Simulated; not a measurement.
The input:
Input:
```yaml
crystal:
  periodic: [false, false, false]
  atoms:
    - {symbol: C, position_ang: [-0.00000000, -0.00000000, -0.47996454]}
    - {symbol: C, position_ang: [0.00000000, 0.00000000, 0.74605881]}
    - {symbol: H, position_ang: [-0.00000000, -0.00000000, -1.59656562]}
basis:
  gaussian:
    orbitals: cc-pVTZ
total_charge: -1
magnetization: {spin_polarized: false}
correlation: {method: mp2, electrons: outside_noble_gas}
accuracy: high
```

What does this run give for the total energy, MP2 correlation energy, number of basis functions?


The total energy comes out as -76.533974 Ha and the MP2 correlation energy is -0.3106 Eh. The number of basis functions is 74.

This is the ethynyl anion, which is well bound, but cc-pVTZ has no diffuse functions, which anions need for accurate energies.
